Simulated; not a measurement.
Reactions of `F[SiH2][SnH]1[CH2][S]1`.

Calculated with an electronic-structure code (gas phase, PBE0-D4/def2-TZVP geometries, no zero-point term in ΔE). CCSD(T)/CBS is the MP2 limit (def2-TZVPP, def2-QZVPP) plus CCSD(T) − MP2 in def2-TZVPP, frozen cores. This one scheme is used for every species, atoms too. Open shells (•) are unrestricted, without spin–orbit coupling. Spin–orbit coupling would lower the free atoms: a little for C, F, S, Si; strongly for Sn. def2 core potentials past Kr. Bonds to Sn are less sure, by a few kJ/mol each and by 10 to 20 or more in all where they break to atoms, as the def2 sets lack core-valence functions. Each species was taken in one conformer, which may not be the lowest.

Order these by ΔE at CCSD(T)/CBS, lowest first. (Estimate.)
A. `F[SiH2][SnH]1[CH2][S]1` + H₂O → `[OH][SnH]1[CH2][S]1` + `F[SiH3]`
B. `F[SiH2][SnH]1[CH2][S]1` + `BNC` → `BN(C)[SiH2]F` + `[CH2]1[S][SnH2]1`
C. `F[SiH2][SnH]1[CH2][S]1` → `[CH2]1[S][SnH2]1` + `F[SiH]`
D. `F[SiH2][SnH]1[CH2][S]1` → C• + F• + 5 H• + S• + Si• + Sn•
E. `F[SiH2][SnH]1[CH2][S]1` + `CBO` → `CBO[SiH2]F` + `[CH2]1[S][SnH2]1`
F. `F[SiH2][SnH]1[CH2][S]1` + `COCO` → `COC[SiH2]F` + `[OH][SnH]1[CH2][S]1`
G. `F[SiH2][SnH]1[CH2][S]1` + `SS` → `F[SiH2]SS` + `[CH2]1[S][SnH2]1`
H. `F[SiH2][SnH]1[CH2][S]1` + NH₃ → `[NH2][SnH]1[CH2][S]1` + `F[SiH3]`

E (-0.76 eV), G (-0.33 eV), B (-0.24 eV), F (-0.12 eV), A (+0.20 eV), H (+0.40 eV), C (+2.44 eV), D (+33.37 eV).

Largest T1 diagnostic: 0.015, for `F[SiH]`.

Wall times of runs on species here (3 to 12 atoms): PBE0-D4/def2-TZVPP single point (16 runs), 0.2 to 5.5 s each on 2 to 4 threads; CCSD(T)/def2-TZVPP single point (16 runs), 0.3 s to 2.9 min each on 2 to 4 threads, plus one NVIDIA H100 GPU for one of the runs. They ran on various AMD EPYC, Arm Neoverse and Intel Xeon processors (where recorded). Some hosts and some GPUs were shared, so the times are rough. The program was a development build.
